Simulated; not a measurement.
Values are calculated unless marked as measured or tabulated.
Neutral copernicium inside a hard spherical wall (all orbitals vanish at R), configuration held at [Rn] 5f14 6d10 7s2 and not refilled when levels cross. Level of theory: scalar-relativistic Kohn-Sham, LDA (Slater exchange, Perdew-Wang correlation), spin-polarised, spherical densities, point nucleus (a radial shooting solver on a logarithmic mesh with Libxc functionals). Eigenvalues in eV for spin up, with the zero of energy where the potential of the charges vanishes at infinity; a dash marks a level that is unbound or too diffuse for the functional's potential to be trusted. A positive occupied level is held by the wall or, in an anion where self-interaction has pushed it up, behind a barrier. The pressure on the wall is -dE/dV.

| R (bohr) | E (hartree) | kinetic (hartree) | e(5f) | e(6p) | e(7s) | e(6d) | e(7p, empty) | e(7d, empty) | pressure (GPa) |
|---|---|---|---|---|---|---|---|---|---|
| free | -47047.1913 | 63505.750 | -72.535 | -61.377 | -9.725 | -8.258 | -0.938 | - | 0 |
| 20 | -47047.1913 | 63505.751 | -72.535 | -61.377 | -9.725 | -8.258 | -0.938 | 1.015 | < 0.0001 |
| 12 | -47047.1913 | 63505.751 | -72.534 | -61.377 | -9.725 | -8.258 | -0.907 | 2.328 | < 0.0001 |
| 10 | -47047.1913 | 63505.751 | -72.533 | -61.376 | -9.723 | -8.256 | -0.833 | 3.196 | 0.000655 |
| 7 | -47047.1889 | 63505.781 | -72.418 | -61.264 | -9.628 | -8.155 | -0.136 | 6.688 | 0.187 |
| 2.5 | -47040.7742 | 63536.515 | -37.711 | -31.118 | 37.036 | 24.636 | 77.161 | 128.71 | 5270 |
| 1.5 | -46960.2181 | 63850.089 | 86.610 | 106.69 | 354.73 | 206.00 | 484.58 | 606.02 | 287000 |

Run times: 7 timed runs behind this needed 0.47 to 0.59 s of wall time each (median 0.55 s), on one thread (processor not recorded).
